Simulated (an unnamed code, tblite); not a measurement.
Removing and adding an electron: GaH2(NMe2) (C2H8GaN). Total charge 0; singlet. Geometry: r2SCAN-D4/def2-SVP. The unnamed code, gas phase; energy differences of separate SCF runs; the oxidised species was run as a doublet alone; the reduced species was run as a doublet alone.

```xyz
12

Ga   -0.766    1.723    0.245
H     0.046    2.700    1.145
H    -2.122    1.966   -0.480
N    -0.031    0.070    0.010
C    -0.639   -0.967   -0.793
C     1.221   -0.340    0.606
H     0.023   -1.283   -1.625
H    -1.587   -0.619   -1.230
H    -0.855   -1.875   -0.193
H     1.654    0.474    1.208
H     1.089   -1.220    1.270
H     1.966   -0.628   -0.163
```

The xTB rows come from tblite. HOMO above LUMO, or a gap near zero within one spin, warns that the state may not be the lowest or that an electron is smeared out.

```
               level  −HOMO (eV)  vertical IE (eV)  −LUMO (eV)  vertical EA (eV)  HOMO–LUMO gap (eV)  IE − EA (eV)                                                                   remarks
            GFN1-xTB        9.75             13.17        4.60                 –                5.15             –                                                                         –
            GFN2-xTB        9.49             12.88        5.93              3.02                3.56          9.86                                                                         –
    PBE-D4/def2-TZVP        5.18              8.24        1.58                 –                3.60             –                                                                         –
   PBE-D4/def2-TZVPD        5.20                 –        1.62             -0.54                3.58             –  HOMO above zero (-1 doublet), gap within one spin near zero (-1 doublet)
 r2SCAN-D4/def2-TZVP        5.37              8.14        1.33                 –                4.04             –                                                                         –
r2SCAN-D4/def2-TZVPD        5.37                 –        1.34             -0.51                4.03             –                                              HOMO above zero (-1 doublet)
   PBE0-D4/def2-TZVP        6.33              8.20        0.83                 –                5.50             –                                                                         –
  PBE0-D4/def2-TZVPD        6.34                 –        0.87             -0.57                5.47             –                                              HOMO above zero (-1 doublet)
```

   A HOMO above zero means that the electron is unbound at that level or that self-interaction error raises the level; the energy of removing that electron tells which. Raw xTB energy differences between charge states are shifted by several eV; the methods need an empirical correction for them. A negative affinity means that the extra electron isn't bound; its size then hangs on the basis.

Wall time of the runs with 12 atoms in the input: PBE-D4/def2-TZVP single point in the unnamed code (2 runs), 1.4 to 2.7 s each on 4 threads; PBE0-D4/def2-TZVP single point in the unnamed code (2 runs), 1.9 to 3.6 s each on 4 threads; r2SCAN-D4/def2-TZVP single point in the unnamed code (2 runs), 3.4 to 6 s each on 4 threads; PBE0-D4/def2-TZVPD single point in the unnamed code (2 runs), 2.9 to 7 s each on 4 threads; PBE-D4/def2-TZVPD single point in the unnamed code (2 runs), 2 to 9.5 s each on 4 threads; r2SCAN-D4/def2-TZVPD single point in the unnamed code (2 runs), 4.2 to 11 s each on 4 threads. They ran on Arm Neoverse V2. The times give a sense of scale, and aren't a controlled comparison. The hosts were shared, and the unnamed code was a development build.
